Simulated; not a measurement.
Geometry optimisation, RKS PBE0/def2-SVP.

Input file:

```yaml
crystal:
  periodic: [false, false, false]
  atoms:
    - { symbol: B, position_ang: [-0.1307, -1.1316, 1.338] }
    - { symbol: C, position_ang: [0.1471, -0.6632, -0.1819] }
    - { symbol: B, position_ang: [1.589, -1.1955, -0.5231] }
    - { symbol: Cl, position_ang: [-0.9087, -1.49, -1.2815] }
    - { symbol: C, position_ang: [0.0784, 0.8706, -0.3999] }
    - { symbol: C, position_ang: [-1.3042, 1.4929, -0.083] }
    - { symbol: F, position_ang: [0.4385, 1.2, -1.6853] }
    - { symbol: H, position_ang: [-0.3907, -2.2017, 1.5506] }
    - { symbol: H, position_ang: [0.3122, -0.4539, 2.2519] }
    - { symbol: H, position_ang: [2.23533, -1.81795, 0.27032] }
    - { symbol: H, position_ang: [2.04832, -1.05678, -1.6131] }
    - { symbol: H, position_ang: [0.8341, 1.3829, 0.3035] }
    - { symbol: H, position_ang: [-1.6354, 1.34, 0.9634] }
    - { symbol: H, position_ang: [-2.106, 1.0476, -0.7233] }
    - { symbol: H, position_ang: [-1.2786, 2.5571, -0.2589] }
basis:
  gaussian: { orbitals: def2-SVP }
hamiltonian:
  xc: pbe0
relax:
  f_tol: 0.015
  max_steps: 40
```

Launched with:

```bash
$ dft run input.yaml --threads 2 --pin off --max-ram 3072MiB --backend cpu --events-out ev --progress --plain --runs-dir out
```

Task: Where does it end, and by what steps?

Result: It converged. After 13 steps the energy has fallen by 0.850 eV; H10 moved furthest, 0.86 Å. Joined: B3–Cl4.

```
step  energy less start (eV)  largest force component (eV/Å)  accepted
   0                  0.0000                           2.453       yes
   1                 -0.2272                           1.617       yes
   2                 -0.4202                           0.933       yes
   3                 -0.5322                           0.440       yes
   4                 -0.6291                           0.286       yes
   5                 -0.7442                           0.402       yes
   6                 -0.8177                           0.468       yes
   7                 -0.7851                           0.720        no
   8                 -0.8451                           0.156       yes
   9                 -0.8470                           0.082       yes
  10                 -0.8490                           0.071       yes
  11                 -0.8497                           0.029       yes
  12                 -0.8499                           0.020       yes
  13                 -0.8501                           0.013       yes
```

```xyz
15
Properties=species:S:1:pos:R:3
B 0.274 -1.129 1.389
C 0.157 -0.439 0.043
B 1.310 -1.350 -0.566
Cl -0.596 -1.559 -1.264
C 0.007 1.014 -0.279
C -1.415 1.529 -0.218
F 0.528 1.314 -1.516
H -0.230 -2.195 1.626
H 0.938 -0.550 2.219
H 1.605 -2.361 0.037
H 2.037 -0.898 -1.407
H 0.628 1.526 0.482
H -1.840 1.376 0.784
H -2.040 1.000 -0.952
H -1.435 2.602 -0.452
```

Whether the end is a true minimum wasn't checked by a vibrational analysis.

Run time: 110 s on 2 threads of Intel(R) Xeon(R) CPU @ 2.60GHz (Ice Lake), on a shared host, peak memory 0.44 GiB.
